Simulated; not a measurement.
Born–Oppenheimer molecular dynamics of ClGaH6Si (9 atoms, charge 0, multiplicity 1). It starts at the highest image of a converged band, a first-order saddle point between two minima.

These are results of an electronic-structure code, RKS r2SCAN/def2-SVP, not measurements.

```json
{"ensemble": "NVE (velocity Verlet)", "time step": "0.5 fs", "steps asked": "200", "starting velocities drawn for": "100 K", "seed": "10812"}
```

Frames 2.5 fs apart, positions in Å.

Velocities at 5.0 fs (Å/ps):

```
Ga 0.44 0.96 -0.88
Cl -1.64 -1.24 0.21
H 15.54 1.00 5.70
H 3.84 1.27 -7.59
H -5.69 7.20 8.88
Si 0.54 -1.59 1.28
H 0.64 4.26 1.38
H -8.57 9.11 4.46
H 6.49 -1.27 5.14
```

```xyz
9
Properties=species:S:1:pos:R:3 time_fs=5.0 energy_less_start_eV=0.029 T=68
Ga -1.115 -0.314 -0.688
Cl 0.327 0.837 -2.366
H -1.026 -1.819 -1.087
H -2.292 0.699 -0.467
H 0.533 0.587 -0.833
Si 0.721 0.027 1.035
H 1.973 -0.797 0.896
H 1.019 1.401 1.452
H -0.094 -0.572 2.149
9
Properties=species:S:1:pos:R:3 time_fs=7.5 energy_less_start_eV=0.029 T=68
Ga -1.114 -0.312 -0.690
Cl 0.323 0.833 -2.365
H -0.990 -1.814 -1.072
H -2.278 0.696 -0.485
H 0.517 0.600 -0.812
Si 0.723 0.023 1.038
H 1.971 -0.783 0.898
H 1.004 1.433 1.466
H -0.080 -0.576 2.158
9
Properties=species:S:1:pos:R:3 time_fs=10.0 energy_less_start_eV=0.047 T=48
Ga -1.113 -0.310 -0.692
Cl 0.319 0.830 -2.364
H -0.962 -1.806 -1.056
H -2.262 0.686 -0.501
H 0.499 0.602 -0.793
Si 0.724 0.019 1.041
H 1.970 -0.764 0.898
H 0.998 1.458 1.480
H -0.070 -0.584 2.161
9
Properties=species:S:1:pos:R:3 time_fs=12.5 energy_less_start_eV=0.046 T=50
Ga -1.111 -0.307 -0.695
Cl 0.314 0.827 -2.363
H -0.942 -1.802 -1.039
H -2.258 0.679 -0.510
H 0.483 0.593 -0.771
Si 0.725 0.018 1.045
H 1.980 -0.749 0.892
H 0.997 1.453 1.487
H -0.068 -0.596 2.159
9
Properties=species:S:1:pos:R:3 time_fs=15.0 energy_less_start_eV=0.018 T=80
Ga -1.109 -0.305 -0.698
Cl 0.310 0.825 -2.361
H -0.930 -1.806 -1.022
H -2.271 0.680 -0.510
H 0.471 0.572 -0.740
Si 0.726 0.019 1.050
H 2.000 -0.739 0.881
H 0.999 1.420 1.488
H -0.073 -0.613 2.151
9
Properties=species:S:1:pos:R:3 time_fs=17.5 energy_less_start_eV=-0.008 T=109
Ga -1.108 -0.303 -0.701
Cl 0.306 0.822 -2.360
H -0.927 -1.814 -1.004
H -2.293 0.682 -0.501
H 0.467 0.540 -0.691
Si 0.727 0.020 1.054
H 2.018 -0.729 0.867
H 1.008 1.387 1.492
H -0.084 -0.634 2.136
9
Properties=species:S:1:pos:R:3 time_fs=20.0 energy_less_start_eV=-0.077 T=185
Ga -1.106 -0.301 -0.705
Cl 0.301 0.818 -2.358
H -0.931 -1.824 -0.982
H -2.311 0.675 -0.484
H 0.471 0.496 -0.616
Si 0.729 0.022 1.058
H 2.021 -0.717 0.853
H 1.027 1.382 1.511
H -0.101 -0.658 2.109
9
Properties=species:S:1:pos:R:3 time_fs=22.5 energy_less_start_eV=-0.200 T=321
Ga -1.105 -0.299 -0.710
Cl 0.296 0.815 -2.357
H -0.942 -1.829 -0.952
H -2.315 0.655 -0.456
H 0.477 0.440 -0.506
Si 0.733 0.023 1.063
H 2.010 -0.706 0.841
H 1.051 1.404 1.544
H -0.122 -0.683 2.070
9
Properties=species:S:1:pos:R:3 time_fs=25.0 energy_less_start_eV=-0.287 T=417
Ga -1.103 -0.296 -0.716
Cl 0.290 0.811 -2.355
H -0.954 -1.829 -0.912
H -2.305 0.625 -0.416
H 0.474 0.377 -0.369
Si 0.738 0.026 1.069
H 1.997 -0.705 0.833
H 1.070 1.420 1.584
H -0.151 -0.708 2.017
9
Properties=species:S:1:pos:R:3 time_fs=27.5 energy_less_start_eV=-0.290 T=421
Ga -1.102 -0.294 -0.724
Cl 0.283 0.807 -2.353
H -0.963 -1.829 -0.859
H -2.291 0.597 -0.357
H 0.444 0.320 -0.259
Si 0.747 0.030 1.079
H 1.994 -0.719 0.831
H 1.075 1.406 1.623
H -0.189 -0.731 1.952
9
Properties=species:S:1:pos:R:3 time_fs=30.0 energy_less_start_eV=-0.431 T=575
Ga -1.101 -0.291 -0.733
Cl 0.274 0.801 -2.351
H -0.968 -1.832 -0.798
H -2.282 0.581 -0.280
H 0.376 0.292 -0.246
Si 0.759 0.034 1.095
H 2.001 -0.748 0.839
H 1.067 1.367 1.661
H -0.236 -0.752 1.879
9
Properties=species:S:1:pos:R:3 time_fs=32.5 energy_less_start_eV=-0.470 T=619
Ga -1.100 -0.288 -0.745
Cl 0.264 0.795 -2.348
H -0.969 -1.838 -0.734
H -2.275 0.575 -0.192
H 0.309 0.303 -0.294
Si 0.774 0.037 1.118
H 2.005 -0.780 0.856
H 1.054 1.333 1.707
H -0.282 -0.767 1.808
```

Of the whole run (100 fs, mean temperature of the second half 1334 K): The conserved energy stayed within 0.1 meV per atom of its start (net change 0.02 meV per atom), so the integration is sound. The system heated up, since it started high on the potential surface and ran downhill. A run of 0.1 ps of so small a system gives no equilibrium averages. The orbitals stay closed-shell, which can raise the energy where a bond breaks towards radicals; this wasn't checked here.

Run time: 10 min on 2 threads of Arm Neoverse V2, on a shared host, peak memory 0.17 GiB.
